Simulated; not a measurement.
Consider the isomerisation: `N=C1OB1N` → `N#CB(N)O`.

Gas-phase electronic energies from the program, PBE0-D4/def2-TZVP geometries. CCSD(T)/CBS adds triple-zeta CCSD(T) − MP2 to the extrapolated MP2 energy (def2 sets, frozen cores). DFT in def2-TZVPP. B3LYP here is the variant with VWN-RPA as its local correlation; programs differ in this. Each species was taken in one conformer, which may not be the lowest.

`N=C1OB1N`:

Cartesian coordinates in Å:
```
N -0.305 -0.637 2.252
C -0.212 -0.425 1.031
O -0.674 -1.243 -0.029
B -0.048 -0.075 -0.406
N 0.287 0.581 -1.569
H 0.118 0.125 2.776
H 0.069 0.211 -2.478
H 0.765 1.464 -1.577
```

`N#CB(N)O`:

```xyz
8

N     0.055    1.520   -2.115
C    -0.016    0.818   -1.207
B    -0.143   -0.155    0.006
N     0.715    0.002    1.089
O    -1.082   -1.142   -0.003
H     1.418    0.717    1.131
H     0.672   -0.599    1.894
H    -1.620   -1.161   -0.796
```

(1) Is it downhill or uphill in electronic energy at CCSD(T)/CBS, and by how much? (Best estimate.)

(2) What do these levels give: r2SCANh-D4, ωB97M-V, B2PLYP, PBE-QIDH, PBE0, B3LYP, CAM-B3LYP, CCSD/def2-TZVPP, HF/def2-QZVPP, MP2/def2-QZVPP, SCS-MP2/def2-QZVPP, HF/CBS(def2)? (An estimate is asked.)

(3) What do rigid-rotor, harmonic-oscillator terms from PBE0-D4/def2-TZVP frequencies (298.15 K, 1 bar) make of the CCSD(T)/CBS value? (Best estimate.)

Largest T1 diagnostic among the species: 0.015.

## Answers

(1) The calculation gave: Downhill: ΔE = -52.7 kcal/mol.

(2) The program gave: r2SCANh-D4 -45.4, ωB97M-V -49.0, B2PLYP -51.6, PBE-QIDH -49.0, PBE0 -43.9, B3LYP -48.7, CAM-B3LYP -49.0, CCSD/def2-TZVPP -54.7, HF/def2-QZVPP -60.0, MP2/def2-QZVPP -53.8, SCS-MP2/def2-QZVPP -55.4, HF/CBS(def2) -60.0 kcal/mol.

(3) The program gave: ΔZPE = 0.0 kcal/mol, ΔH = -52.3 kcal/mol, ΔS = 11 J/(mol·K), ΔG = -53.2 kcal/mol.

From r2SCAN to r2SCAN0 (25 % exact exchange), in def2-TZVPP and without D4, ΔE moves by −1.7 kcal/mol. At CCSD(T), def2-SVP lies −1.4 kcal/mol from the extrapolated value and def2-TZVPP −0.6 kcal/mol.

Wall times of runs on species here (8 atoms): PBE0-D4/def2-TZVPP single point (2 runs), 2.7 to 2.9 s each; r2SCANh-D4/def2-TZVPP single point (2 runs), 4.3 to 5.5 s each; B97M-V/def2-TZVPP single point (2 runs), 7.5 to 9.5 s each; MP2/def2-QZVPP single point (2 runs), 18 to 19 s each; PBE0-D4/def2-TZVP relaxation (2 runs), 26 to 27 s each; PBE0-D4/def2-TZVP vibrational analysis (2 runs), 1.7 to 1.9 min each. They ran on 2 threads of Arm Neoverse V1. The hosts were shared with other jobs. The program was a development build.
